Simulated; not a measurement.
**Nudged elastic band run: CH8GeO**

Input:

```yaml
crystal:
  periodic: [false, false, false]
  atoms:
    - { symbol: Ge, position_ang: [-0.254352, 0.16377, 0.258598] }
    - { symbol: C, position_ang: [-0.016238, 0.314746, 2.167222] }
    - { symbol: H, position_ang: [-0.989101, 0.46594, 2.676853] }
    - { symbol: H, position_ang: [0.436975, -0.648215, 2.484831] }
    - { symbol: H, position_ang: [0.659007, 1.157972, 2.416147] }
    - { symbol: H, position_ang: [1.104004, -0.053468, -0.455573] }
    - { symbol: H, position_ang: [-0.920324, 1.410199, -0.371248] }
    - { symbol: H, position_ang: [-1.151556, -1.056892, -0.086888] }
    - { symbol: O, position_ang: [0.925421, -2.547922, 1.244528] }
    - { symbol: H, position_ang: [1.546132, -2.20601, 0.571909] }
    - { symbol: H, position_ang: [0.072932, -2.546623, 0.76402] }
basis:
  gaussian: { orbitals: def2-SVP }
hamiltonian:
  xc: lda
neb:
  order_check: false
  images: 7
  f_tol: 0.05
  max_iterations: 60
  final_atoms:
    - { symbol: Ge, position_ang: [-0.00569419, -0.56250092, -0.62022362] }
    - { symbol: C, position_ang: [0.2822094, 0.03188536, 2.83775684] }
    - { symbol: H, position_ang: [-0.8003461, 0.10897537, 3.06164138] }
    - { symbol: H, position_ang: [0.84690955, -0.07864054, 3.78468509] }
    - { symbol: H, position_ang: [0.61290706, 0.95761723, 2.32461557] }
    - { symbol: H, position_ang: [1.20305793, 0.38874323, -0.60280737] }
    - { symbol: H, position_ang: [-1.24102176, 0.06599237, 0.07242446] }
    - { symbol: H, position_ang: [-0.37763187, -0.98074367, -2.06644534] }
    - { symbol: O, position_ang: [0.56451627, -1.98908498, 0.28560574] }
    - { symbol: H, position_ang: [-0.14615777, -2.64532342, 0.41383494] }
    - { symbol: H, position_ang: [0.47415149, -0.84342304, 2.17931133] }
  initial_path:
    images:
      - { positions_ang: [[-0.254352, 0.16377, 0.258598], [-0.016238, 0.314746, 2.167222], [-0.989101, 0.46594, 2.676853], [0.436975, -0.648215, 2.484831], [0.659007, 1.157972, 2.416147], [1.104004, -0.053468, -0.455573], [-0.920324, 1.410199, -0.371248], [-1.151556, -1.056892, -0.086888], [0.925421, -2.547922, 1.244528], [1.546132, -2.20601, 0.571909], [0.072932, -2.546623, 0.76402]] }
      - { positions_ang: [[-0.21012288, 0.11031616, 0.19136025], [0.00693316, 0.24972209, 2.19845069], [-0.96478218, 0.2873537, 2.69322422], [0.54695647, -0.64377352, 2.52399836], [0.57383226, 1.14177441, 2.46222481], [1.16459983, -0.05444606, -0.49744512], [-0.90470132, 1.35313957, -0.41146115], [-1.06927335, -1.1288906, -0.1700584], [0.88400395, -2.36522491, 1.10061472], [1.18970826, -2.29957606, 0.55365634], [0.1957458, -2.19689778, 1.02583429]] }
      - { positions_ang: [[-0.16589377, 0.05686233, 0.1241225], [0.03010432, 0.18469818, 2.22967938], [-0.94046335, 0.1087674, 2.70959544], [0.65693794, -0.63933204, 2.56316573], [0.48865753, 1.12557683, 2.50830262], [1.22519565, -0.05542412, -0.53931725], [-0.88907863, 1.29608014, -0.4516743], [-0.98699069, -1.20088921, -0.2532288], [0.84258689, -2.18252781, 0.95670143], [0.83328452, -2.39314212, 0.53540368], [0.31855959, -1.84717257, 1.28764857]] }
      - { positions_ang: [[-0.12166465, 0.00340849, 0.05688475], [0.05327548, 0.11967427, 2.26090807], [-0.91614453, -0.06981889, 2.72596666], [0.76691941, -0.63489056, 2.60233309], [0.40348279, 1.10937924, 2.55438044], [1.28579148, -0.05640218, -0.58118937], [-0.87345595, 1.2390207, -0.49188745], [-0.90470804, -1.27288781, -0.3363992], [0.80116984, -1.99983072, 0.81278815], [0.47686078, -2.48670819, 0.51715102], [0.44137339, -1.49744735, 1.54946286]] }
      - { positions_ang: [[-0.07743554, -0.05004535, -0.010353], [0.07644664, 0.05465036, 2.29213676], [-0.89182571, -0.24840519, 2.74233788], [0.87690088, -0.63044908, 2.64150045], [0.31830805, 1.09318165, 2.60045825], [1.34638731, -0.05738024, -0.62306149], [-0.85783326, 1.18196127, -0.5321006], [-0.82242539, -1.34488641, -0.4195696], [0.75975278, -1.81713362, 0.66887486], [0.12043704, -2.58027425, 0.49889836], [0.56418719, -1.14772214, 1.81127714]] }
      - { positions_ang: [[-0.0595002, -0.17815924, -0.16282066], [0.12788733, 0.04895911, 2.42854178], [-0.8689558, -0.15906005, 2.82216375], [0.86940305, -0.49249695, 2.92729661], [0.3919578, 1.05929055, 2.53149758], [1.31055496, 0.05415063, -0.61799796], [-0.95363039, 0.90296905, -0.38096933], [-0.71122701, -1.25385073, -0.83128854], [0.71094365, -1.86012146, 0.57305758], [0.05378834, -2.59653654, 0.4776325], [0.54167826, -1.07164736, 1.90328569]] }
      - { positions_ang: [[-0.04156486, -0.30627313, -0.31528831], [0.17932802, 0.04326786, 2.5649468], [-0.8460859, -0.06971491, 2.90198963], [0.86190522, -0.35454481, 3.21309277], [0.46560756, 1.02539944, 2.46253691], [1.27472262, 0.16568149, -0.61293443], [-1.04942751, 0.62397682, -0.22983807], [-0.60002863, -1.16281504, -1.24300747], [0.66213452, -1.9031093, 0.4772403], [-0.01286037, -2.61279883, 0.45636665], [0.51916934, -0.99557259, 1.99529423]] }
      - { positions_ang: [[-0.02362952, -0.43438703, -0.46775597], [0.23076871, 0.03757661, 2.70135182], [-0.823216, 0.01963023, 2.9818155], [0.85440738, -0.21659267, 3.49888893], [0.53925731, 0.99150833, 2.39357624], [1.23889027, 0.27721236, -0.6078709], [-1.14522464, 0.3449846, -0.0787068], [-0.48883025, -1.07177935, -1.65472641], [0.6133254, -1.94609714, 0.38142302], [-0.07950907, -2.62906112, 0.43510079], [0.49666041, -0.91949781, 2.08730278]] }
      - { positions_ang: [[-0.00569419, -0.56250092, -0.62022362], [0.2822094, 0.03188536, 2.83775684], [-0.8003461, 0.10897537, 3.06164138], [0.84690955, -0.07864054, 3.78468509], [0.61290706, 0.95761723, 2.32461557], [1.20305793, 0.38874323, -0.60280737], [-1.24102176, 0.06599237, 0.07242446], [-0.37763187, -0.98074367, -2.06644534], [0.56451627, -1.98908498, 0.28560574], [-0.14615777, -2.64532342, 0.41383494], [0.47415149, -0.84342304, 2.17931133]] }
```

Run as:

```bash
$ dft run input.yaml --threads 2 --pin off --max-ram 3072MiB --backend cpu --events-out ev --progress --plain --runs-dir out
```

Output, in part (warnings, iteration lines, the closing report on the highest movable image, with atoms numbered from 0):

```
NEB end point (image 0): max|allowed force component| = 2.829e-3 eV/Å (the criterion of neb.relax_end_points is 1.000e-2)
NEB end point (image 8): max|allowed force component| = 1.821e-2 eV/Å (the criterion of neb.relax_end_points is 1.000e-2)
NEB iter   1: max|band force component| = 1.907e2 eV/Å  barrier→ = 31.5863 eV  barrier← = 31.8058 eV  Δτ_max = 0.2000 Å  (231 SCF iters)
NEB iter   2: max|band force component| = 7.125e1 eV/Å  barrier→ = 10.3611 eV  barrier← = 10.5806 eV  Δτ_max = 0.2000 Å  (223 SCF iters)
NEB iter   3: max|band force component| = 1.801e1 eV/Å  barrier→ = 2.1622 eV  barrier← = 2.3816 eV  Δτ_max = 0.1987 Å  (198 SCF iters)
NEB iter   4: max|band force component| = 1.017e1 eV/Å  barrier→ = 1.7556 eV  barrier← = 1.9751 eV  Δτ_max = 0.1992 Å  (188 SCF iters)
NEB iter   5: max|band force component| = 3.700e0 eV/Å  barrier→ = 1.7093 eV  barrier← = 1.9288 eV  Δτ_max = 0.2000 Å  (189 SCF iters)
NEB iter   6: max|band force component| = 3.020e1 eV/Å  barrier→ = 3.9183 eV  barrier← = 4.1378 eV  Δτ_max = 0.0964 Å  (194 SCF iters)
NEB iter   7: max|band force component| = 8.008e0 eV/Å  barrier→ = 1.6941 eV  barrier← = 1.9135 eV  Δτ_max = 0.1833 Å  (190 SCF iters)
NEB iter   8: max|band force component| = 3.835e0 eV/Å  barrier→ = 1.5461 eV  barrier← = 1.7656 eV  Δτ_max = 0.1954 Å  (197 SCF iters)
NEB iter   9: max|band force component| = 1.524e0 eV/Å  barrier→ = 1.4283 eV  barrier← = 1.6478 eV  Δτ_max = 0.1820 Å  (193 SCF iters)
NEB iter  10: max|band force component| = 2.137e0 eV/Å  barrier→ = 1.2344 eV  barrier← = 1.4538 eV  Δτ_max = 0.1003 Å  (192 SCF iters)
NEB iter  11: max|band force component| = 1.906e0 eV/Å  barrier→ = 1.2874 eV  barrier← = 1.5069 eV  Δτ_max = 0.0504 Å  (186 SCF iters)
NEB iter  12: max|band force component| = 7.957e-1 eV/Å  barrier→ = 1.2813 eV  barrier← = 1.5007 eV  Δτ_max = 0.0997 Å  (187 SCF iters)
NEB iter  13: max|band force component| = 1.178e0 eV/Å  barrier→ = 1.1101 eV  barrier← = 1.3296 eV  CI = image 5  Δτ_max = 0.2000 Å  (187 SCF iters)
NEB iter  14: max|band force component| = 1.018e0 eV/Å  barrier→ = 1.6121 eV  barrier← = 1.8316 eV  CI = image 5  Δτ_max = 0.2000 Å  (191 SCF iters)
NEB iter  15: max|band force component| = 1.064e0 eV/Å  barrier→ = 1.8665 eV  barrier← = 2.0860 eV  CI = image 5  Δτ_max = 0.2000 Å  (192 SCF iters)
NEB iter  16: max|band force component| = 3.127e-1 eV/Å  barrier→ = 1.7757 eV  barrier← = 1.9952 eV  CI = image 5  Δτ_max = 0.1846 Å  (186 SCF iters)
NEB iter  17: max|band force component| = 9.086e-1 eV/Å  barrier→ = 1.7585 eV  barrier← = 1.9779 eV  CI = image 5  Δτ_max = 0.1009 Å  (194 SCF iters)
NEB iter  18: max|band force component| = 5.945e-1 eV/Å  barrier→ = 1.7438 eV  barrier← = 1.9632 eV  CI = image 5  Δτ_max = 0.0987 Å  (189 SCF iters)
NEB iter  19: max|band force component| = 1.433e-1 eV/Å  barrier→ = 1.7342 eV  barrier← = 1.9537 eV  CI = image 5  Δτ_max = 0.2000 Å  (187 SCF iters)
NEB iter  20: max|band force component| = 1.819e0 eV/Å  barrier→ = 1.7226 eV  barrier← = 1.9421 eV  CI = image 5  Δτ_max = 0.1045 Å  (190 SCF iters)
NEB iter  21: max|band force component| = 2.011e-1 eV/Å  barrier→ = 1.7150 eV  barrier← = 1.9345 eV  CI = image 5  Δτ_max = 0.2000 Å  (185 SCF iters)
NEB iter  22: max|band force component| = 1.618e-1 eV/Å  barrier→ = 1.7109 eV  barrier← = 1.9304 eV  CI = image 5  Δτ_max = 0.2000 Å  (188 SCF iters)
NEB iter  23: max|band force component| = 1.735e-1 eV/Å  barrier→ = 1.7087 eV  barrier← = 1.9281 eV  CI = image 5  Δτ_max = 0.0494 Å  (186 SCF iters)
NEB iter  24: max|band force component| = 9.687e-2 eV/Å  barrier→ = 1.7054 eV  barrier← = 1.9249 eV  CI = image 5  Δτ_max = 0.0278 Å  (190 SCF iters)
NEB iter  25: max|band force component| = 7.977e-2 eV/Å  barrier→ = 1.7048 eV  barrier← = 1.9242 eV  CI = image 5  Δτ_max = 0.0200 Å  (192 SCF iters)
NEB iter  26: max|band force component| = 5.554e-2 eV/Å  barrier→ = 1.7041 eV  barrier← = 1.9236 eV  CI = image 5  Δτ_max = 0.0141 Å  (192 SCF iters)
NEB iter  27: max|band force component| = 4.385e-2 eV/Å  barrier→ = 1.7036 eV  barrier← = 1.9231 eV  CI = image 5  Δτ_max = 0.0000 Å  (385 SCF iters)
Total energy: -59608.51099503 eV, -2190.5723749673 hartree
Atom 0 at    -0.036463    -0.281687    -0.036791 Å, force     0.017088    -0.027185     0.015816 eV/Å
Atom 1 at     0.211261     0.013598     2.270318 Å, force     0.010201     0.000956    -0.006347 eV/Å
Atom 2 at    -0.824221     0.110836     2.655199 Å, force    -0.000987     0.000667    -0.001014 eV/Å
Atom 3 at     0.850231    -0.401549     3.087957 Å, force    -0.000182    -0.000742    -0.005070 eV/Å
Atom 4 at     0.615321     1.028881     2.075334 Å, force    -0.005284     0.002178     0.002013 eV/Å
Atom 5 at     1.257006     0.432144    -0.462869 Å, force    -0.001330    -0.000030     0.000158 eV/Å
Atom 6 at    -1.221550     0.701833     0.202856 Å, force    -0.000105     0.000911     0.000954 eV/Å
Atom 7 at    -0.556728    -1.145965    -1.240223 Å, force    -0.001874     0.004417    -0.001934 eV/Å
Atom 8 at     0.656138    -2.016135     0.760884 Å, force    -0.046782     0.036596     0.023445 eV/Å
Atom 9 at    -0.020734    -2.725709     0.718355 Å, force     0.018902    -0.015684    -0.016769 eV/Å
Atom 10 at     0.482638    -1.262751     1.639379 Å, force     0.010353    -0.002084    -0.011253 eV/Å
Dipole moment:    -0.166778    -0.195468     0.135638 e Å
```

The run converged. A vibrational analysis at the climbing image gives one clearly imaginary mode, 1023i cm⁻¹: a first-order saddle point. The orbitals stay closed-shell, which can raise the energy where a bond breaks towards radicals; this wasn't checked here.

Final band (atoms are numbered from 1 in the order of the input):

```json
{"image": "0", "path coordinate (Å)": "0.00", "energy (kcal/mol)": "0.0", "Ge1–C2 (Å)": "1.93", "O9–H11 (Å)": "0.98", "Ge1–O9 (Å)": "3.12"}
{"image": "1", "path coordinate (Å)": "0.88", "energy (kcal/mol)": "0.8", "Ge1–C2 (Å)": "1.93", "O9–H11 (Å)": "0.98", "Ge1–O9 (Å)": "3.15"}
{"image": "2", "path coordinate (Å)": "1.77", "energy (kcal/mol)": "1.7", "Ge1–C2 (Å)": "1.94", "O9–H11 (Å)": "0.98", "Ge1–O9 (Å)": "3.13"}
{"image": "3", "path coordinate (Å)": "2.65", "energy (kcal/mol)": "4.0", "Ge1–C2 (Å)": "1.95", "O9–H11 (Å)": "0.98", "Ge1–O9 (Å)": "2.99"}
{"image": "4", "path coordinate (Å)": "3.53", "energy (kcal/mol)": "15.6", "Ge1–C2 (Å)": "2.03", "O9–H11 (Å)": "0.99", "Ge1–O9 (Å)": "2.55"}
{"image": "5", "path coordinate (Å)": "4.42", "energy (kcal/mol)": "39.3", "Ge1–C2 (Å)": "2.34", "O9–H11 (Å)": "1.17", "Ge1–O9 (Å)": "2.03"}
{"image": "6", "path coordinate (Å)": "5.09", "energy (kcal/mol)": "12.4", "Ge1–C2 (Å)": "2.73", "O9–H11 (Å)": "1.62", "Ge1–O9 (Å)": "1.84"}
{"image": "7", "path coordinate (Å)": "5.77", "energy (kcal/mol)": "-2.7", "Ge1–C2 (Å)": "3.14", "O9–H11 (Å)": "1.93", "Ge1–O9 (Å)": "1.79"}
{"image": "8", "path coordinate (Å)": "6.45", "energy (kcal/mol)": "-5.1", "Ge1–C2 (Å)": "3.52", "O9–H11 (Å)": "2.22", "Ge1–O9 (Å)": "1.78"}
```

Run time: 5.2 min on 2 threads of Arm Neoverse N1 (shared host), peak memory 0.14 GiB.
